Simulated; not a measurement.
Ideal-gas functions of CH$_{3}$ClOSi (`ClC1O[SiH2]1`) at 298.15 K and 1 bar, from a frequency run at PBE0-D4/def2-TZVP.

Molar mass 94.57 g/mol, point group C1 (symmetry number 1), electronic degeneracy 1, moments of inertia 37.875, 184.871, 202.448 u Å². Harmonic wavenumbers (cm⁻¹, unscaled): 211, 363, 478, 629, 652, 702, 765, 854, 945, 1071, 1103, 1272, 2263, 2290, 3159.

Use S(trans) = R[1.5 ln M + 2.5 ln T − 1.1517]; rotational temperatures θ = 24.2544 K / I; S(rot) = R[ln(√π/σ · √(T³/θAθBθC)) + 1.5]; for each mode x = 1.438777 ν̃/T, S = R[x/(eˣ − 1) − ln(1 − e⁻ˣ)] and H = RT x/(eˣ − 1); 1 cm⁻¹ = 0.0119627 kJ/mol; R = 8.31446 J/(mol·K).

Task: By hand: the entropy, in J/(mol·K).

Result: Translation 165.6. Rotation: θ = 0.6404, 0.1312, 0.1198 K, giving 107.4. Vibration, mode by mode: 8.51, 4.64, 2.99, 1.68, 1.54, 1.27, 0.99, 0.70, 0.49, 0.29, 0.26, 0.13, 0.00, 0.00, 0.00, in all 23.5. Electronic 0.0. Sum 296.5 J/(mol·K).

Task: By hand: H − E and G − E in kJ/mol, counted from the electronic energy.

Result: Zero-point energy ½ × 16757 × 0.0119627 = 100.2; thermal vibration 4.7; translation, rotation and pV give 4 RT = 9.9. H − E = 114.8 kJ/mol, and G − E = 114.8 − 298.15 × 296.5/1000 = 26.4 kJ/mol.

Vibration gives 8 % of the entropy. The sum counts one conformer and one mirror image; others add a mixing term.

Wall-clock times of runs on this molecule (7 atoms): PBE0-D4/def2-TZVP relaxation, 25 s; PBE0-D4/def2-TZVP vibrational analysis, 76 s. They ran on 2 threads of AMD EPYC 7B13. The hosts were shared, so the times are rough. The program was a development build.
